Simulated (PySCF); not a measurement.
C6H11N2 (SMILES CCn1cc[n+](C)c1), charge +1, singlet, geometry from GFN2-xTB; R2SCAN/STO-3G (PySCF).

This input is right and runs as meant.

PySCF was given this input:
```python
from pyscf import gto, scf, dft

mol = gto.Mole()
mol.atom = '''
    C    -2.68196185    0.99122374   -0.49554019
    C    -2.09887692   -0.23485872    0.20020805
    N    -0.66386583   -0.29450999    0.01786549
    C    -0.02453510   -0.79709834   -1.07331337
    C     1.31108648   -0.61086882   -0.88318533
    N     1.46584888    0.00736899    0.32043521
    C     2.72431158    0.38045671    0.90796329
    C     0.25783260    0.19065932    0.84516364
    H    -2.27351643    1.90736159   -0.07654291
    H    -3.75875413    1.00280061   -0.35869870
    H    -2.47302271    0.96907266   -1.56192062
    H    -2.31058285   -0.20007830    1.27034659
    H    -2.53345090   -1.14580533   -0.21616344
    H    -0.54762011   -1.24869866   -1.89151947
    H     2.14080897   -0.87225024   -1.50791342
    H     3.26113630    1.05838696    0.24353508
    H     2.55709078    0.87474933    1.86214129
    H     3.34039658   -0.50519784    1.06829651
    H     0.05649261    0.65256260    1.79255739
'''
mol.basis = 'sto-3g'
mol.charge = 1
mol.verbose = 4
mol.build()

mf = dft.RKS(mol)
mf.xc = 'r2scan'
mf.kernel()
```

It converges to -340.16691 Eh.

Edit:
```diff
 mol.charge = 1
+mol.spin = 2
 mol.build()
-mf = dft.RKS(mol)
+mf = dft.UKS(mol)
 mf.xc = 'r2scan'
```

Question: Predict the outcome of the edited job.

Answer: The spin was typed as 2, another state of the same parity. The run ends without an error, but with the wrong result: -339.97332 Eh against -340.16691 Eh for the correct input (121.5 kcal/mol). Signs: electrons (alpha, beta) 31, 29 in place of 30, 30; <S^2> 2.00 in place of 0.00.

Edit:
```diff
 mol.atom = '''
-    C    -2.68196185    0.99122374   -0.49554019
-    C    -2.09887692   -0.23485872    0.20020805
-    N    -0.66386583   -0.29450999    0.01786549
-    C    -0.02453510   -0.79709834   -1.07331337
-    C     1.31108648   -0.61086882   -0.88318533
-    N     1.46584888    0.00736899    0.32043521
-    C     2.72431158    0.38045671    0.90796329
-    C     0.25783260    0.19065932    0.84516364
-    H    -2.27351643    1.90736159   -0.07654291
-    H    -3.75875413    1.00280061   -0.35869870
-    H    -2.47302271    0.96907266   -1.56192062
-    H    -2.31058285   -0.20007830    1.27034659
-    H    -2.53345090   -1.14580533   -0.21616344
-    H    -0.54762011   -1.24869866   -1.89151947
-    H     2.14080897   -0.87225024   -1.50791342
-    H     3.26113630    1.05838696    0.24353508
-    H     2.55709078    0.87474933    1.86214129
-    H     3.34039658   -0.50519784    1.06829651
-    H     0.05649261    0.65256260    1.79255739
+C    -5.06817337    1.87314140   -0.93643524
+C    -3.96630255   -0.44381866    0.37833838
+N    -1.25452460   -0.55654322    0.03376088
+C    -0.04636462   -1.50629756   -2.02826832
+C     2.47759437   -1.15437477   -1.66897839
+N     2.77005292    0.01392537    0.60553479
+C     5.14820276    0.71895898    1.71580195
+C     0.48723300    0.36029390    1.59712781
+H    -4.29632339    3.60439103   -0.14464514
+H    -7.10301588    1.89501851   -0.67784230
+H    -4.67333562    1.83128192   -2.95160220
+H    -4.36636877   -0.37809319    2.40060714
+H    -4.78752835   -2.16525827   -0.40848970
+H    -1.03485203   -2.35969848   -3.57445376
+H     4.04554264   -1.64831407   -2.84954338
+H     6.16265446    2.00006149    0.46021460
+H     4.83220125    1.65303666    3.51893704
+H     6.31243468   -0.95468556    2.01878782
+H     0.10675556    1.23316459    3.38744253
 '''
```

Question: Predict the outcome of the edited job.

Answer: Coordinates in bohr were typed where the program reads ångström. The run doesn't converge: `SCF not converged.`.

Edit:
```diff
 mf.xc = 'r2scan'
+mf.grids.level = 0
 mf.kernel()
```

Question: Predict the outcome of the edited job.

Answer: grids.level = 0 is too coarse. The run ends without an error, but with the wrong result: -340.14249 Eh against -340.16691 Eh for the correct input (15.33 kcal/mol). Signs: electrons on the grid 59.997 in place of 60.000.

Edit:
```diff
 mf.xc = 'r2scan'
+mf.disp = 'd3-bj'
 mf.kernel()
```

Question: Predict the outcome of the edited job.

Answer: The dispersion key is misspelt. The program stops before any SCF cycle: `ValueError: Unknown dispersion version d3-bj.`.
